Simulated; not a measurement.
Nd2+, 58 electrons, occupied as [Kr] 4d10 4f4.5 5s1.5 5p6 (fractional occupations, a model configuration). All-electron calculation, scalar-relativistic Kohn-Sham, TASK exchange with Perdew-Wang LDA correlation, spin-polarised, spherical densities, finite nucleus; open shells are filled with parallel spins first (spin-orbit coupling, left out, can overturn this in heavy ions); meta-GGA in the generalised Kohn-Sham scheme; Fermi nuclear charge, rms radius 4.9123 fm. Program: a radial shooting solver on a logarithmic mesh with Libxc functionals.

Local quantities along the radius. ELF = 1/(1 + alpha^2) is the electron localisation function; alpha = (tau - tau_W)/tau_unif compares the Pauli kinetic energy density with that of the uniform gas (summed over spins); r v_xc is r times the local exchange-correlation potential of spin up (hartree bohr, multiplicative part alone). tau is taken from the large components.

r (bohr)	ELF	alpha	r v_xc
0.0009579	0.999	0.02389	-0.2202
0.001106	0.999	0.02400	-0.2204
0.001267	0.999	0.02425	-0.2230
0.001464	0.999	0.02468	-0.2281
0.001677	0.999	0.02528	-0.2349
0.001937	0.999	0.02613	-0.2442
0.002219	0.999	0.02721	-0.2548
0.002563	0.999	0.02868	-0.2679
0.002936	0.999	0.03046	-0.2821
0.003391	0.999	0.03288	-0.2986
0.003885	0.999	0.03580	-0.3155
0.004486	0.998	0.03979	-0.3342
0.00514	0.998	0.04470	-0.3523
0.005936	0.997	0.05155	-0.3711
0.006801	0.996	0.06021	-0.3881
0.007854	0.995	0.07272	-0.4047
0.008998	0.992	0.08915	-0.4202
0.01039	0.987	0.1140	-0.4403
0.01191	0.979	0.1482	-0.4715
0.01375	0.961	0.2023	-0.5320
0.01575	0.927	0.2798	-0.6228
0.01819	0.859	0.4053	-0.7251
0.02084	0.747	0.5824	-0.7572
0.02407	0.584	0.8437	-0.6948
0.02758	0.437	1.135	-0.6338
0.03185	0.342	1.386	-0.6507
0.03649	0.327	1.434	-0.7236
0.04214	0.389	1.254	-0.8144
0.04828	0.504	0.9919	-0.8960
0.05576	0.636	0.7564	-0.9672
0.06388	0.720	0.6240	-1.028
0.07378	0.746	0.5837	-1.101
0.08452	0.705	0.6469	-1.167
0.09761	0.582	0.8477	-1.171
0.1118	0.428	1.156	-1.101
0.1292	0.336	1.404	-1.116
0.148	0.374	1.295	-1.224
0.1709	0.524	0.9527	-1.362
0.1958	0.673	0.6978	-1.450
0.2261	0.749	0.5795	-1.512
0.2591	0.727	0.6128	-1.568
0.2992	0.559	0.8888	-1.478
0.3428	0.301	1.524	-1.155
0.3958	0.209	1.946	-1.240
0.4535	0.363	1.326	-1.445
0.5238	0.631	0.7651	-1.619
0.6001	0.737	0.5972	-1.698
0.693	0.717	0.6275	-1.746
0.794	0.602	0.8132	-1.694
0.9169	0.415	1.186	-1.511
1.051	0.301	1.525	-1.424
1.213	0.332	1.420	-1.475
1.39	0.479	1.042	-1.517
1.605	0.620	0.7822	-1.516
1.839	0.661	0.7154	-1.509
2.124	0.607	0.8043	-1.434
2.433	0.462	1.079	-1.007
2.81	0.238	1.789	-0.05758
3.22	0.075	3.519	0.1805
3.718	0.013	8.725	-0.08968
4.26	0.002	23.18	-0.1737
4.92	0.000	67.25	-0.1675
5.637	0.000	174.1	-0.1296

On this mesh the ELF has minima near r = 0.036, 0.13, 0.40, 1.1 bohr, which separate the shells, and maxima near 0.074 (0.75), 0.23 (0.75), 0.60 (0.74), 1.8 (0.66).

Self-consistent cycle (total energy in hartree, residual of the potential): 1: -9616.276349, 7e+00; 2: -9620.209784, 4e+00; 3: -9621.425402, 1e+00; 4: -9621.603258, 5e-01; 5: -9621.646181, 3e-02; 6: -9621.648292, 3e-03; 7: -9621.648270, 1e-03; 8: -9621.648256, 1e-03; 9: -9621.648241, 7e-04; 10: -9621.648223, 4e-04; 11: -9621.648228, 1e-04; 12: -9621.648228, 9e-05; 13: -9621.648228, 2e-05; 14: -9621.648229, 1e-05; 15: -9621.648228, 3e-06.

Cost: the run behind this took 0.34 s of wall time on one thread of Arm Neoverse N1. The host was shared with other jobs.
